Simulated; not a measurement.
Reaction (formal loss of a carbene): `C[SiH2]N[SiH2]F` → `[CH2]` (triplet) + `F[SiH2]N[SiH3]`

Isolated molecules relaxed with PBE0-D4/def2-TZVP; ΔE leaves out vibrations. CCSD(T)/CBS is the MP2 limit (def2-TZVPP, def2-QZVPP) plus CCSD(T) − MP2 in def2-TZVPP, frozen cores. This one scheme is used for every species. DFT in def2-TZVPP. B3LYP here is the variant with VWN-RPA as its local correlation; programs differ in this. Triplets are unrestricted, without spin–orbit coupling. One conformer a species, not always the lowest.

Task: Is it downhill or uphill in electronic energy at CCSD(T)/CBS, and by how much? (An estimate is asked.)

Result: The calculation gave: Uphill: ΔE = +483.3 kJ/mol.

Task: What do these levels give: r2SCAN-D4, B3LYP-D4, B2PLYP, B3LYP, HF/def2-TZVPP, SCS-MP2/def2-TZVPP, CCSD/def2-TZVPP, CCSD(T)/def2-TZVPP, MP2/def2-QZVPP, SCS-MP2/def2-QZVPP, HF/CBS(def2), CCSD/CBS(def2)? (Best estimate.)

Result: the program gave: r2SCAN-D4 463.5, B3LYP-D4 475.5, B2PLYP 472.7, B3LYP 465.0, HF/def2-TZVPP 330.9, SCS-MP2/def2-TZVPP 482.4, CCSD/def2-TZVPP 459.0, CCSD(T)/def2-TZVPP 470.5, MP2/def2-QZVPP 492.4, SCS-MP2/def2-QZVPP 491.2, HF/CBS(def2) 331.0, CCSD/CBS(def2) 471.8 kJ/mol.

Largest T1 diagnostic among the species: 0.011.

The D4 term adds +10.5 kJ/mol with B3LYP and +5.8 kJ/mol with PBE0; it sums over pairs of atoms, weighted by their polarisabilities, and B3LYP, whose exchange is more repulsive, gets the larger term. From PBE to PBE0 (25 % exact exchange), in def2-TZVPP and without D4, ΔE moves by −7.5 kJ/mol. In def2-TZVPP, CCSD(T) changes the Hartree–Fock value by +139.6 kJ/mol (the triples alone add +11.4 kJ/mol) and MP2 changes it by +154.1 kJ/mol.

Wall-clock times of runs on species here (3 to 13 atoms): CCSD(T)/def2-TZVPP single point (3 runs), 1 s to 4.8 min each on 2 to 4 threads, plus one NVIDIA H100 GPU for one of the runs; MP2/def2-QZVPP single point, 31 s on 4 threads. They ran on AMD EPYC 7R13 or Arm Neoverse V1. The hosts and some GPUs were shared, so the times are rough. The program was a development build.
